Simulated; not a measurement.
Program: an electronic-structure code.

The input (input.yaml):

```yaml
crystal:
  periodic: [false, false, false]
  atoms:
    - { symbol: Si, position_ang: [0.039721, 0.117765, 0.03368] }
    - { symbol: "N", position_ang: [0.227354, -0.367901, 1.733512] }
    - { symbol: C, position_ang: [-1.04583, -0.581015, 2.467394] }
    - { symbol: H, position_ang: [-1.698616, -1.249901, 1.885223] }
    - { symbol: H, position_ang: [-0.840574, -1.062322, 3.438622] }
    - { symbol: H, position_ang: [-1.611222, 0.351109, 2.676064] }
    - { symbol: C, position_ang: [1.134367, 0.498342, 2.529068] }
    - { symbol: H, position_ang: [1.343241, 0.027821, 3.504461] }
    - { symbol: H, position_ang: [2.093028, 0.61546, 1.998825] }
    - { symbol: H, position_ang: [0.731872, 1.512947, 2.730944] }
    - { symbol: "N", position_ang: [1.523064, -0.10867, -0.882242] }
    - { symbol: H, position_ang: [1.910274, -1.067539, -0.733371] }
    - { symbol: H, position_ang: [2.276265, 0.533163, -0.546834] }
    - { symbol: H, position_ang: [-0.319533, 1.516242, -0.100139] }
    - { symbol: H, position_ang: [-0.990511, -0.735501, -0.507207] }
basis:
  gaussian: { orbitals: STO-3G }
hamiltonian:
  xc: pbe0
  dispersion: d4
md:
  timestep: 0.5
  n_steps: 25
  ensemble: nvt_langevin
  temperature: 100000.0
  initial_velocities: maxwell_boltzmann
  seed: 698378
  friction: 0.001
```

Run as:

```bash
$ dft run input.yaml --threads 1 --pin off --max-ram 2048MiB --backend cpu --events-out ev --progress --plain --runs-dir out
```

**Question.** Is this a sound run?

**Answer.** The starting temperature is far beyond what bonds survive. The program accepted the input, but its numbers aren't properties of this system. The calculation hadn't finished when its time ran out.

```
md step     0: t =     0.00 fs  T = 93333.3 K  F+E_penalty+E_count = -12930.20720034 eV  E_kin = 180.963999 eV  (22 SCF iters)
[... lines left out ...]
Error: SIGTERM received: run cancelled behind 343 evaluations of the mean field
```

Timing: the PBE0-D4/STO-3G dynamics run behind this (15 atoms in its input) was stopped at its time limit after 90 s of wall time on one thread of Arm Neoverse V1, with a peak memory of 0.11 GiB. The host was shared with other jobs. The program was a development build.
